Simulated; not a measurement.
Candidate structures and what became of them. C2H6GaN, drawn as C=[C](N)[GaH2]. Multiplicity 1 throughout.

Atoms are numbered as in this geometry, which each start damages in one way:

```xyz
10

C     -0.2402     1.3392     0.0961
C     -0.2848     0.0363     0.0117
N     -1.4255    -0.7757     0.0221
Ga     1.5692    -0.9401    -0.1584
H      0.6514     1.9438     0.0860
H     -1.1773     1.8668     0.1844
H     -1.7403    -1.2835     0.8861
H     -2.0190    -0.9165    -0.8278
H      2.3144    -0.3148    -1.4613
H      2.3522    -0.9555     1.1611
```
Charge 0, spin multiplicity 1.

Method: PBE0/def2-TZVP, restricted.

```tsv
	start	first stationary point	final structure	point group	ΔE (kcal/mol)
A	all coordinates scaled by 1.40	minimum	same bonds	C1	0.0
B	bond C1-H6 stretched by 1.4 A	minimum	same bonds	C1	0.0
C	all coordinates scaled by 0.85	minimum	same bonds	C1	0.0
D	positions of C2 and Ga4 exchanged	minimum	[NH2][Ga]1[CH2][CH2]1	C2v	3.1
E	positions of C1 and N3 exchanged	minimum	same bonds	C1	0.0
F	bond C1-C2 stretched by 0.5 A	minimum	same bonds	C1	0.0
G	every atom displaced at random, sigma 0.10 A	minimum	same bonds	C1	0.0
```

ΔE is the electronic energy of the final structure above the lowest one found. Bonds are judged by distance (1.2 times the sum of covalent radii, 1.32 for bridging hydrogen, 1.5 where pieces are held stiffly; atoms across a flat four-ring of two O, N, S or halogen bridges, and doubly bridged s-block atoms, are not joined). A few starts can't show that the lowest structure is among them.
A, B, C, E, F, G: The multiplicity was held at 1; other spin states were not compared, and one may lie lower.
